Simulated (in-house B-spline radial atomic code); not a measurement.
Levels of two electrons outside the 1s2 core along the 4-electron series, above the ground level 2s2 J0; labels give the leading configuration and J, and a prime marks the next level of the same label. Computed with a B-spline radial code for spherical atoms: configuration interaction with many-body perturbation theory for the core, Breit and QED.

```
  ion   Z  first ionisation energy (eV)  excitation of 2s2p J1 (eV)  core correlation Breit and QED part of 2s2p J1 (eV)  excitation of 2p2 J2' (eV)  core correlation Breit and QED part of 2p2 J2' (eV)  excitation of 2s2p J1' (eV)  core correlation Breit and QED part of 2s2p J1' (eV)  excitation of 2s2p J2 (eV)  core correlation Breit and QED part of 2s2p J2 (eV)
Fr83+  87                       28269.6                      271.56                                              -10.796                     6893.53                                              -89.165                      3489.28                                               -42.889                     3377.14                                              -48.674
Ra84+  88                       29058.7                      276.99                                              -11.235                     7260.66                                              -93.617                      3673.44                                               -45.038                     3559.44                                              -51.117
Ac85+  89                             ?                           ?                                                    ?                           ?                                                    ?                            ?                                                     ?                           ?                                                    ?
Th86+  90                       30687.1                      287.76                                              -12.147                     8048.02                                              -103.17                      4068.32                                               -49.647                      3950.5                                              -56.352
Pa87+  91                       31528.1                      293.92                                              -12.609                     8471.82                                              -108.25                       4280.8                                               -52.101                     4161.03                                               -59.14
 U88+  92                       32385.2                       298.3                                                -13.1                     8911.69                                               -113.6                      4501.36                                               -54.685                     4379.61                                               -62.07
Np89+  93                             ?                           ?                                                    ?                           ?                                                    ?                            ?                                                     ?                           ?                                                    ?
Pu90+  94                       34157.2                      308.78                                              -14.075                     9859.63                                              -125.01                      4976.54                                               -60.196                     4850.73                                              -68.323
Am91+  95                       35072.3                      313.92                                              -14.574                     10367.7                                               -131.1                      5231.17                                               -63.138                     5103.29                                               -71.66
Cm92+  96                       36008.8                      320.08                                              -15.057                     10902.5                                              -137.43                      5499.14                                               -66.198                     5369.13                                              -75.132
Bk93+  97                             ?                           ?                                                    ?                           ?                                                    ?                            ?                                                     ?                           ?                                                    ?
Cf94+  98                       37941.9                      329.61                                              -16.017                     12043.8                                              -150.97                      6071.01                                               -72.741                     5936.66                                              -82.553
Es95+  99                       38941.2                      334.08                                              -16.474                     12655.6                                              -158.16                       6377.5                                               -76.217                     6240.93                                              -86.496
```

(1) Fill in the row of Ac85+.

(2) Fill in the row of Np89+.

(3) Fill in the row of Bk93+.

## Answers

(1) first ionisation energy (eV): 29864.9; excitation of 2s2p J1 (eV): 282.86; core correlation Breit and QED part of 2s2p J1 (eV): -11.684; excitation of 2p2 J2' (eV): 7646.29; core correlation Breit and QED part of 2p2 J2' (eV): -98.277; excitation of 2s2p J1' (eV): 3866.84; core correlation Breit and QED part of 2s2p J1' (eV): -47.287; excitation of 2s2p J2 (eV): 3750.95; core correlation Breit and QED part of 2s2p J2 (eV): -53.673.

(2) first ionisation energy (eV): 33263.0; excitation of 2s2p J1 (eV): 304.73; core correlation Breit and QED part of 2s2p J1 (eV): -13.574; excitation of 2p2 J2' (eV): 9377.31; core correlation Breit and QED part of 2p2 J2' (eV): -119.15; excitation of 2s2p J1' (eV): 4734.76; core correlation Breit and QED part of 2s2p J1' (eV): -57.365; excitation of 2s2p J2 (eV): 4610.99; core correlation Breit and QED part of 2s2p J2 (eV): -65.114.

(3) first ionisation energy (eV): 36964.9; excitation of 2s2p J1 (eV): 325.14; core correlation Breit and QED part of 2s2p J1 (eV): -15.541; excitation of 2p2 J2' (eV): 11460.3; core correlation Breit and QED part of 2p2 J2' (eV): -144.06; excitation of 2s2p J1' (eV): 5778.68; core correlation Breit and QED part of 2s2p J1' (eV): -69.4; excitation of 2s2p J2 (eV): 5646.52; core correlation Breit and QED part of 2s2p J2 (eV): -78.765.

Timing: 13 timed runs behind this took 20 s to 2 min of wall time each (median 65 s), on one thread of Arm Neoverse N1 (where recorded). Some hosts were shared with other jobs, which can slow a run.
